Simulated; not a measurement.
Calculated with an electronic-structure code (gas phase, PBE0-D4/def2-TZVP geometries, no zero-point term in ΔE). CBS: MP2 limit from def2 TZ/QZ plus the TZ coupled-cluster correction, frozen cores. Functionals use def2-TZVPP. B3LYP here is the variant with VWN-RPA as its local correlation; programs differ in this. For Ge outer-core shells are correlated without core-valence functions, which leaves a few kJ/mol of doubt a bond. Scalar relativity is left out up to krypton. One conformer a species, not always the lowest.

Reaction (redistribution): `C[SiH]1[CH2][AlH]1` + `C[SiH2][GeH2][F]` → `C[SiH2][SiH]1[CH2][AlH]1` + `[CH3][GeH2][F]`

| level | ΔE (kJ/mol) |
| --- | --- |
| B2PLYP | 0.9 |
| PBE | 0.8 |
| B3LYP | 4.8 |
| SCS-MP2/def2-TZVPP | -3.3 |
| CCSD(T)/def2-TZVPP | -4.7 |
| HF/def2-QZVPP | 2.5 |
| SCS-MP2/def2-QZVPP | -2.7 |
| HF/CBS(def2) | 2.6 |

(1) What does CCSD(T)/CBS give? (An estimate is asked.)

Largest T1 diagnostic among the species: 0.013.

Answers

(1) Computed: -3.2 kJ/mol. The listed levels differ from it by 4.1, 4.0, 8.0, -0.1, -1.5, 5.7, 0.5, 5.8 kJ/mol.

In def2-TZVPP, CCSD(T) changes the Hartree–Fock value by −6.7 kJ/mol (the triples alone add −1.6 kJ/mol) and MP2 changes it by −7.2 kJ/mol.

CCSD(T)/CBS has its own doubt, a few kJ/mol and more with outer-core shells, so smaller differences from it don't rank the levels.

Wall-clock times of runs on species here (8 to 14 atoms): PBE0-D4/def2-TZVPP single point (4 runs), 2.1 to 5 s each; CCSD(T)/def2-TZVPP single point (4 runs), 52 s to 14 min each. They ran on 2 to 4 threads of various AMD EPYC and Arm Neoverse processors (where recorded). Some hosts were shared, so the times are rough. The program was a development build.
